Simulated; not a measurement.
A geometry optimisation was started from the structure below. CH(SiH3)3, start shape: square planar, trans H/Si, Si/Si.

```xyz
14

C      0.0000    -0.5762     0.0000
Si     1.9208    -0.5762     0.0000
H      2.4148    -0.5762     1.3951
H      2.4148    -1.7844    -0.6976
H      2.4148     0.6320    -0.6976
Si     0.0000     1.3446     0.0000
H      0.0000     1.8387    -1.3951
H     -1.2082     1.8387     0.6976
H      1.2082     1.8387     0.6976
Si    -1.9208    -0.5762     0.0000
H     -2.4148    -0.5762    -1.3951
H     -2.4148    -1.7844     0.6976
H     -2.4148     0.6320     0.6976
H      0.0000    -1.6752     0.0000
```
Charge 0, spin multiplicity 1.

The numbers are results of B3LYP (VWN5)/def2-TZVP, restricted as run, not measurements.

After 20 energy evaluations the energy has fallen by 79.8 kcal/mol and the intended bonds are there, in a shape that is tetrahedral. The end point (C3): minimum.

Final distances C1–Si2 1.885 Å, C1–Si6 1.885 Å, C1–Si10 1.885 Å, C1–H14 1.098 Å; angles at C1 106, 106, 106, 112, 112, 112°.

Bonds are judged by distance (1.2 times the sum of covalent radii, 1.32 for bridging hydrogen, 1.5 where pieces are held stiffly; atoms across a flat four-ring of two O, N, S or halogen bridges, and doubly bridged s-block atoms, are not joined).
